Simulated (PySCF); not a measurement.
Geometry:
```json
{"atom": "Ru1", "x (Å)": "0.115", "y (Å)": "-0.009", "z (Å)": "0.107"}
{"atom": "Cl2", "x (Å)": "0.115", "y (Å)": "-0.012", "z (Å)": "2.508"}
{"atom": "C3", "x (Å)": "0.217", "y (Å)": "-0.007", "z (Å)": "-1.795"}
{"atom": "O4", "x (Å)": "0.301", "y (Å)": "-0.005", "z (Å)": "-2.928"}
{"atom": "Cl5", "x (Å)": "2.516", "y (Å)": "-0.035", "z (Å)": "0.052"}
{"atom": "C6", "x (Å)": "-1.784", "y (Å)": "0.010", "z (Å)": "0.248"}
{"atom": "O7", "x (Å)": "-2.915", "y (Å)": "0.023", "z (Å)": "0.354"}
{"atom": "C8", "x (Å)": "0.318", "y (Å)": "1.936", "z (Å)": "0.292"}
{"atom": "O9", "x (Å)": "0.494", "y (Å)": "3.039", "z (Å)": "0.457"}
{"atom": "C10", "x (Å)": "0.282", "y (Å)": "-1.960", "z (Å)": "0.287"}
{"atom": "O11", "x (Å)": "0.438", "y (Å)": "-3.066", "z (Å)": "0.449"}
```

Geometry: PBE0-D3(BJ)/def2-SVP; GIAO absolute shieldings from PySCF 2.14, gas phase, scalar relativity only through the core potential, averaged over equivalent atoms.

At wB97X-D/pcSseg-1 (def2-TZVP on Ru) (224 basis functions, 2.4 min wall time on 1 thread of an Intel Xeon, shared host):
| atoms | σ (ppm) |
| --- | --- |
| Cl2/Cl5 | 1286.5 |
| C3/C6 | -25.9 |
| C8/C10 | -23.6 |
| O9/O11 | -93.4 |
| O4/O7 | -83.1 |

What do these become at PBE0/pcSseg-1 (def2-TZVP on Ru)?

Answers


```csv
atoms,σ at PBE0/pcSseg-1 (def2-TZVP on Ru),change
Cl2/Cl5,1235.4,-51.1
C3/C6,-20.9,+5.0
C8/C10,-21.6,+2.0
O9/O11,-90.3,+3.1
O4/O7,-75.0,+8.1
```

The largest change is at Cl2/Cl5 (chlorine bonded to Ru). Cost: 224 basis functions, 2.5 min wall time on 1 thread of an Intel Xeon, shared host.

Ru is described by an effective core potential, so it has no shielding of its own here; spin–orbit effects on the atoms bonded to it, which can be large, are absent, and the values of these neighbours are rough.
